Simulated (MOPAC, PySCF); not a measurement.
C3H4O, SMILES `C#COC`, neutral singlet in the gas phase. 

Cartesian coordinates (Å):
SMILES: C#COC
```xyz
8

C      2.0710    -0.3803     0.0472
C      0.8960    -0.5084    -0.2206
O     -0.3555    -0.6810    -0.5324
C     -1.2602     0.2923     0.0542
H      3.1101    -0.2795     0.2749
H     -2.2598     0.0166    -0.2968
H     -1.2068     0.2379     1.1507
H     -0.9949     1.3023    -0.2886
```
Charge 0, multiplicity 1.

All levels are single points at this geometry (PBE-D3(BJ)/def2-TZVP); Pople sets use spherical d functions. Orbital energies aren't observables, and empty levels follow the basis.

```tsv
level	HOMO (eV)	LUMO (eV)	gap (eV)	dipole (D)	vertical IE, Delta-SCF (eV)
PBE-D3(BJ)/def2-TZVP in PySCF	-5.73	0.10	5.83	2.01	–
B3LYP/3-21G in PySCF	-6.36	1.85	8.21	2.25	–
PBE/6-31G* in PySCF	-5.28	0.80	6.08	2.01	9.06
HF/6-31G* in PySCF	-9.70	6.10	15.80	2.20	8.36
HF/STO-3G in PySCF	-7.62	10.68	18.30	1.65	–
AM1 in MOPAC	-9.94	1.32	11.25	1.78	–
```
